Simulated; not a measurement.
```yaml
crystal:
  periodic: [false, false, false]
  atoms:
    - {symbol: C, position_ang: [-0.430335, 0.098024, -2.259425]}
    - {symbol: C, position_ang: [-2.270135, 0.074852, -0.388264]}
    - {symbol: C, position_ang: [-0.207198, 1.797473, -0.235718]}
    - {symbol: C, position_ang: [-0.356676, -1.761349, -0.311675]}
    - {symbol: Cl, position_ang: [-0.484185, -1.707721, 2.882445]}
    - {symbol: Cl, position_ang: [1.125088, 1.214351, 2.727860]}
    - {symbol: Cl, position_ang: [-2.171087, 1.132628, 2.598162]}
    - {symbol: Cl, position_ang: [2.467691, -1.190425, -2.281917]}
    - {symbol: Cl, position_ang: [2.970793, 1.552359, -0.484779]}
    - {symbol: Cl, position_ang: [2.673322, -1.423438, 1.001879]}
    - {symbol: Fe, position_ang: [-0.467740, 0.029728, -0.456866]}
    - {symbol: O, position_ang: [-0.468514, 0.168775, -3.409335]}
    - {symbol: O, position_ang: [-3.422624, 0.081685, -0.408881]}
    - {symbol: O, position_ang: [-0.078941, 2.937942, -0.125311]}
    - {symbol: O, position_ang: [-0.317002, -2.912325, -0.256464]}
    - {symbol: Si, position_ang: [-0.461471, 0.136567, 1.922644]}
    - {symbol: Si, position_ang: [1.899024, -0.229126, -0.514357]}
basis:
  gaussian: {orbitals: def2-SVP}
magnetization: {spin_polarized: true, initial_magnetization: 2}
hamiltonian: {xc: {name: PBE0-DH}}
scf: {lower_state_search: light}
output: {forces: true}
```

```sh
$ dft run in.yaml --threads 2 --pin off --events-out ev --progress --plain --max-ram 22528MiB --backend cuda --devices 0, --max-vram 18GiB
```

Output, abridged:

```
Functional definition: PBE0-DH
2719 factors; integrals over basis functions are off by at most 1.3e-3 eV
mean field evaluation 1: about -137482.2482 eV, gradient 8.3e1 eV
mean field evaluation 2: about -137483.2570 eV, gradient 8.3e1 eV
mean field evaluation 4: about -137467.6583 eV, gradient 1.1e2 eV
mean field evaluation 8: about -137505.1777 eV, gradient 9.3e0 eV
mean field evaluation 16: about -137505.6427 eV, gradient 8.8e-1 eV
mean field evaluation 32: about -137506.9066 eV, gradient 4.6e-1 eV
mean field evaluation 64: about -137506.9609 eV, gradient 1.7e0 eV
mean field evaluation 96: about -137496.4859 eV, gradient 1.1e1 eV
mean field -137506.97557816 eV, -5053.2881469219 hartree, gradient 2.4e-6 eV, S^2 2.078555; 8 other end points of the search recorded, 0 dependent functions left out
53 core orbitals not correlated: weight in the atoms' cores, before any rotation towards them, 1.000 or more for the frozen orbitals, at most 0.000 for the correlated occupied ones
reference -137506.97560347 eV, -5053.2881478520 hartree; 54, 52 occupied and 180, 182 virtual orbitals, 2719 factors
second order -99.89196318 eV of doubles, -0.00000000 eV of singles
mean field evaluation 128: about -137506.9756 eV, gradient 2.4e-6 eV
Total energy: -137519.46209887 eV, -5053.7470180942 hartree
Atom 0 at    -0.430335     0.098024    -2.259425 Å, force    -0.155807    -0.106235    -6.447113 eV/Å
Atom 1 at    -2.270135     0.074852    -0.388264 Å, force    -6.448751     0.526695    -0.025948 eV/Å
Atom 2 at    -0.207198     1.797473    -0.235718 Å, force     0.375566     2.366847     0.504521 eV/Å
Atom 3 at    -0.356676    -1.761349    -0.311675 Å, force     0.365744    -2.405231     0.219293 eV/Å
Atom 4 at    -0.484185    -1.707721     2.882445 Å, force    -0.021931     0.227386     0.016827 eV/Å
Atom 5 at     1.125088     1.214351     2.727860 Å, force    -0.192429    -0.167628    -0.074831 eV/Å
Atom 6 at    -2.171087     1.132628     2.598162 Å, force     0.112605    -0.130898    -0.069413 eV/Å
Atom 7 at     2.467691    -1.190425    -2.281917 Å, force    -0.052649     0.136037     0.117894 eV/Å
Atom 8 at     2.970793     1.552359    -0.484779 Å, force     0.003428    -0.224511    -0.030009 eV/Å
Atom 9 at     2.673322    -1.423438     1.001879 Å, force    -0.069303     0.179223    -0.184631 eV/Å
Atom 10 at    -0.467740     0.029728    -0.456866 Å, force     2.349108    -0.147847     2.321798 eV/Å
Atom 11 at    -0.468514     0.168775    -3.409335 Å, force     0.152510     0.076014     2.616335 eV/Å
Atom 12 at    -3.422624     0.081685    -0.408881 Å, force     2.611598    -0.254274     0.094693 eV/Å
Atom 13 at    -0.078941     2.937942    -0.125311 Å, force    -0.280553    -2.284886    -0.291299 eV/Å
Atom 14 at    -0.317002    -2.912325    -0.256464 Å, force    -0.149477     2.306465    -0.133146 eV/Å
Atom 15 at    -0.461471     0.136567     1.922644 Å, force    -0.023856     0.126310     1.439442 eV/Å
Atom 16 at     1.899024    -0.229126    -0.514357 Å, force     1.424198    -0.223468    -0.074415 eV/Å
Dipole moment:    -0.712397     0.046793    -0.695616 e Å
```

Hardware: 2 threads of AMD EPYC 7R13 on a shared host and a share (18 GiB) of an NVIDIA H100 80GB HBM3. Wall time 33 s, peak host memory 3.4 GiB.

Correlated methods freeze 53 core orbitals; core or outer-core shells of Fe are correlated, in sets that lack core-valence functions.
